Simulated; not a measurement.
Values are calculated unless marked as measured or tabulated.
Fe IV, 23 electrons, occupied as [Ar] 3d5 (the NIST ground configuration). Level of theory: scalar-relativistic Kohn-Sham, exchange-only r2SCAN, spin-polarised, spherical densities, finite nucleus; open shells are filled with parallel spins first; meta-GGA in the generalised Kohn-Sham scheme; Fermi nuclear charge, rms radius 3.7377 fm (a radial shooting solver on a logarithmic mesh with Libxc functionals).

Local quantities along the radius. ELF = 1/(1 + alpha^2) is the electron localisation function; alpha = (tau - tau_W)/tau_unif compares the Pauli kinetic energy density with that of the uniform gas (summed over spins); -r V(r) is the screened charge that the Kohn-Sham potential of spin up presents (atomic units); s = |grad rho|/(2 (3 pi^2)^(1/3) rho^(4/3)) is the reduced gradient; r v_xc is r times the local exchange-correlation potential of spin up (hartree bohr, multiplicative part alone). tau is taken from the large components.

r (bohr)    ELF    alpha  -r V(r)       s   r v_xc
0.003129  1.000  0.01667    25.75  0.4596  -0.1153
0.003977  1.000  0.01741    25.68  0.4495  -0.1353
0.005056  1.000  0.01855    25.58  0.4445  -0.1599
0.006428  1.000  0.02027    25.45  0.4445  -0.1900
0.008171  0.999  0.02282    25.29  0.4495  -0.2261
0.01039   0.999  0.02664    25.09  0.4600  -0.2689
0.01331   0.999  0.03279    24.83  0.4775  -0.3202
0.01692   0.998  0.04248    24.50  0.5025  -0.3764
0.02151   0.997  0.05909    24.11  0.5373  -0.4378
0.02735   0.992  0.08970    23.62  0.5847  -0.5031
0.03477   0.978   0.1511    23.04  0.6463  -0.5720
0.0442    0.925   0.2843    22.35  0.7190  -0.6442
0.05618   0.747   0.5817    21.49  0.7791  -0.6603
0.07142   0.434    1.142    20.35  0.7533  -0.5294
0.0908    0.278    1.612    19.27  0.5603  -0.6131
0.1154    0.375    1.291    18.04  0.3402  -0.7058
0.1467    0.640   0.7499    16.77  0.3001  -0.9236
0.1865    0.804   0.4934    15.27  0.4027   -1.008
0.2371    0.813   0.4793    13.73  0.5790   -1.064
0.3015    0.583   0.8465    12.01  0.7813  -0.8977
0.3832    0.201    1.994    10.40  0.7094  -0.8412
0.4872    0.277    1.614    8.914  0.2662  -0.9605
0.6243    0.687   0.6756    7.601  0.2583   -1.312
0.7936    0.804   0.4937    6.237  0.4539   -1.348
1.009     0.757   0.5666    5.202  0.7121   -1.303
1.283     0.565   0.8774    4.382   1.095   -1.036
1.63      0.264    1.670    3.786   1.728  -0.6804
2.073     0.073    3.569    3.467   2.884  -0.4428
2.635     0.013    8.697    3.310   5.402  -0.3061
3.35      0.001    27.96    3.168   12.17  -0.1676

On this mesh the ELF has minima near r = 0.091, 0.43 bohr, which separate the shells, and maxima near 0.21 (0.83), 0.79 (0.80).

Self-consistent cycle (total energy in hartree, residual of the potential): 1: -1266.011960, 6e+00; 2: -1268.682321, 3e+00; 3: -1269.768824, 5e-01; 4: -1269.775911, 3e-01; 5: -1269.791882, 1e-02; 6: -1269.791882, 2e-03; 7: -1269.791886, 1e-04; 8: -1269.791886, 8e-05; 9: -1269.791885, 4e-05; 10: -1269.791885, 2e-05; 11: -1269.791885, 3e-06; 12: -1269.791885, 1e-06.

The run behind this needed 0.11 s of wall time on one thread of Arm Neoverse V2. The host was shared with other jobs.
